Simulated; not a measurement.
Ni0.5+, 27.5 electrons, occupied as [Ar] 3d8.5 4s1 (fractional occupations, a model configuration).

Method: Dirac Kohn-Sham, LDA (Slater exchange, Perdew-Wang correlation), spin-unpolarised, spherical densities, point nucleus; open shells are shared between the two j in proportion to 2j + 1; computed with a radial shooting solver on a logarithmic mesh with Libxc functionals.

Energy parts (eV):
part                      energy
total                 -41307.346
kinetic                41956.826
electron-nucleus      -99268.783
Hartree                17658.587
exchange-correlation   -1653.976

Orbitals (lengths in bohr, moments of r in powers of bohr; r(max) is where P^2 peaks):
orbital  occ.  eigenvalue (eV)   r(max)       <r^4>
1s1/2       2        -8194.650  0.03546  0.00004005
2s1/2       2        -980.6139   0.2050    0.008791
2p1/2       2        -856.6950   0.1630    0.006369
2p3/2       4        -839.2488   0.1656    0.006698
3s1/2       2        -111.9807   0.6405      0.6701
3p1/2       2         -74.3083   0.6423      0.9074
3p3/2       4         -72.1051   0.6502      0.9587
3d3/2     3.4         -11.1916   0.6293       6.784
3d5/2     5.1         -10.9606   0.6323       7.066
4s1/2       1          -8.8290    2.214       123.3

The highest occupied level is 4s1/2 at -8.829 eV. Summed over all electrons, <r^2> = 27.35 bohr^2, which gives a Langevin (diamagnetic) susceptibility term of -21.7 x 10^-6 cm^3/mol. The density falls to 0.001 e/bohr^3 at r = 3.92 bohr.

The calculation behind this took 0.11 s on one thread (processor not recorded).
